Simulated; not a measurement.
Reactions of C3H9InO2 (`C[O][In]([CH3])[O]C`).

Calculated with an electronic-structure code (gas phase, PBE0-D4/def2-TZVP geometries, no zero-point term in ΔE). CBS: MP2 limit from def2 TZ/QZ plus the TZ coupled-cluster correction, frozen cores. This one scheme is used for every species. Functionals use def2-TZVPP. B3LYP here is the variant with VWN-RPA as its local correlation; programs differ in this. Elements past krypton have def2 core potentials. For Ge, In, Sb, Se outer-core shells are correlated without core-valence functions, which leaves a few kJ/mol of doubt a bond. Scalar relativity is left out up to krypton. One conformer a species, not always the lowest.

```json
{"reaction": "`C[O][In]([CH3])[O]C` + `O[Si@@H](Cl)[Si@@H](O)Cl` → `C[O][In]([CH3])[Cl]` + `CO[Si@@H](O)[Si@@H](O)Cl`", "PBE0-D4 (kcal/mol)": "-24.0", "HF/CBS(def2) (kcal/mol)": "-30.0", "MP2/CBS(def2) (kcal/mol)": "-23.3", "B3LYP-D4 (kcal/mol)": "-24.4"}
{"reaction": "`C[O][In]([CH3])[O]C` + `CO[SiH](F)S` → `C[O][In]([O]C)[O]C` + `C[SiH](F)S`", "PBE0-D4 (kcal/mol)": "19.5", "HF/CBS(def2) (kcal/mol)": "21.6", "MP2/CBS(def2) (kcal/mol)": "20.2", "B3LYP-D4 (kcal/mol)": "20.0"}
{"reaction": "`C[O][In]([CH3])[O]C` + `[CH3][Sb]([SiH3])[SH]` → `C[O][In]([SH])[O]C` + `[CH3][Sb]([CH3])[SiH3]`", "PBE0-D4 (kcal/mol)": "-4.3", "HF/CBS(def2) (kcal/mol)": "-6.1", "MP2/CBS(def2) (kcal/mol)": "-4.7", "B3LYP-D4 (kcal/mol)": "-3.6"}
{"reaction": "`C[O][In]([CH3])[O]C` + `[CH3][GeH2][SeH]` → `C[O][InH][CH3]` + `C[O][GeH]([CH3])[SeH]`", "PBE0-D4 (kcal/mol)": "-3.7", "HF/CBS(def2) (kcal/mol)": "-2.8", "MP2/CBS(def2) (kcal/mol)": "-1.8", "B3LYP-D4 (kcal/mol)": "-3.3"}
{"reaction": "`C[O][In]([CH3])[O]C` + CH₃SH → `C[O][In]([CH3])[SH]` + `COC`", "PBE0-D4 (kcal/mol)": "-12.2", "HF/CBS(def2) (kcal/mol)": "-12.8", "MP2/CBS(def2) (kcal/mol)": "-9.3", "B3LYP-D4 (kcal/mol)": "-10.7"}
{"reaction": "`C[O][In]([CH3])[O]C` + `CC(C)[CH2][AlH2]` → `C[O][In]([CH3])[CH](C)C` + `CO[CH2][AlH2]`", "PBE0-D4 (kcal/mol)": "24.8", "HF/CBS(def2) (kcal/mol)": "28.0", "MP2/CBS(def2) (kcal/mol)": "27.0", "B3LYP-D4 (kcal/mol)": "24.8"}
{"reaction": "`C[O][In]([CH3])[O]C` + `N#CO` → `COC#N` + `C[O][InH][O]C`", "PBE0-D4 (kcal/mol)": "15.9", "HF/CBS(def2) (kcal/mol)": "11.3", "MP2/CBS(def2) (kcal/mol)": "19.2", "B3LYP-D4 (kcal/mol)": "14.8"}
```

Give the CCSD(T)/CBS values in the same order. (Estimate.)

The calculation gave: -23.7, 19.6, -5.0, -1.8, -9.5, 26.5, 17.2 kcal/mol.

Largest T1 diagnostic: 0.017, for `C[O][InH][O]C`.

Wall-clock times of runs on species here (4 to 20 atoms): PBE0-D4/def2-TZVPP single point (22 runs), 0.35 to 15 s each on 2 to 4 threads, plus one NVIDIA H100 GPU for 8 of the runs; B3LYP-D4/def2-TZVPP single point (22 runs), 0.5 to 15 s each on 2 to 4 threads, plus one NVIDIA H100 GPU for 8 of the runs; PBE0-D4/def2-TZVP relaxation (22 runs), 2.7 s to 2.6 min each on 2 to 4 threads, plus one NVIDIA H100 GPU for 8 of the runs; PBE0-D4/def2-TZVP vibrational analysis (16 runs), 7.5 s to 8.3 min each on 2 to 4 threads, plus one NVIDIA H100 GPU for 4 of the runs. They ran on various AMD EPYC, Arm Neoverse and Intel Xeon processors (where recorded). Some hosts and some GPUs were shared, and the program was a development build.
